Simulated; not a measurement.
The numbers below are computed, except where a source is named.
All-electron atom: the calcium ion Ca+ in [Ne] 3s1 3p6 4s2 (not the ground configuration).

Level of theory: non-relativistic Kohn-Sham, RPBE, spin-polarised, spherical densities, point nucleus; open shells are filled with parallel spins first (a radial shooting solver on a logarithmic mesh with Libxc functionals).

Energy parts (eV):
total: -18382.608
kinetic: 18365.059
electron-nucleus: -43244.933
Hartree: 7460.245
exchange-correlation: -962.979

Orbitals (lengths in bohr, moments of r in powers of bohr):
orbital  occ.  eigenvalue (eV)     <r^2>      <r>
1s up       1        -3947.236  0.008034  0.07735
1s down     1        -3946.870  0.008034  0.07735
2s up       1        -428.7157    0.1588   0.3663
2s down     1        -428.3741    0.1587   0.3662
2p up       3        -352.3625    0.1332   0.3283
2p down     3        -352.0000    0.1331   0.3282
3s up       1         -62.0767     1.468    1.131
3s down     0         -60.4764     1.487    1.137
3p up       3         -42.8505     1.722    1.214
3p down     3         -41.3958     1.757    1.225
3d up       0         -14.5407     2.986    1.541
3d down     0         -13.5079     3.233    1.598
4s up       1         -10.8731     12.26    3.293
4s down     1         -10.7662     12.45    3.320
4p up       0          -7.3304     17.46    3.919
4p down     0          -7.2622     17.74    3.951

The highest occupied level is 4s down at -10.766 eV. The configuration is held as typed, so some empty levels lie below it. The density falls to 0.001 e/bohr^3 at r = 4.65 bohr. The electron density at the nucleus is 5310 e/bohr^3. Virial ratio -V/T = 2.00096. Spin moment in Bohr magnetons: 1.

Time and hardware: the run behind this took 0.17 s (wall time) on one thread (processor not recorded).
